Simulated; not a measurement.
CH5FO2Si can be A, `O[SiH2]OCF`, or B, `O[SiH](O)CF`.

Program: an electronic-structure code. Geometries: PBE0-D4/def2-TZVP. ΔE: electronic, gas phase. CCSD(T)/CBS adds triple-zeta CCSD(T) − MP2 to the extrapolated MP2 energy (def2 sets, frozen cores). Functionals use def2-TZVPP. B3LYP here is the variant with VWN-RPA as its local correlation; programs differ in this. Each species was taken in one conformer, which may not be the lowest.

Problem. Which is lower in electronic energy at CCSD(T)/CBS, and by how much? (An estimate is asked.)

Solution. Computed: B, by 38.0 kJ/mol.

Problem. Give E(B) − E(A) in kJ/mol with r2SCAN-D4, B3LYP-D4, CCSD(T)/def2-TZVPP, PBE-D4, HF/def2-TZVPP, B3LYP, CCSD/def2-TZVPP. (Estimate.)

Solution. The calculation gave: r2SCAN-D4 -35.5, B3LYP-D4 -33.0, CCSD(T)/def2-TZVPP -32.5, PBE-D4 -35.8, HF/def2-TZVPP -20.6, B3LYP -32.0, CCSD/def2-TZVPP -32.2. None reverses the order clearly.

Largest T1 diagnostic: 0.012.

In def2-TZVPP, CCSD(T) changes the Hartree–Fock value by −11.9 kJ/mol (the triples alone add −0.3 kJ/mol) and MP2 changes it by −14.5 kJ/mol.

Wall times of runs on species here (10 atoms): PBE-D4/def2-TZVPP single point (2 runs), 2.2 to 3.4 s each; CCSD(T)/def2-TZVPP single point (2 runs), 2.2 to 3.5 min each. They ran on 4 threads of Arm Neoverse N1 or Arm Neoverse V1. The hosts were shared, and the program was a development build.
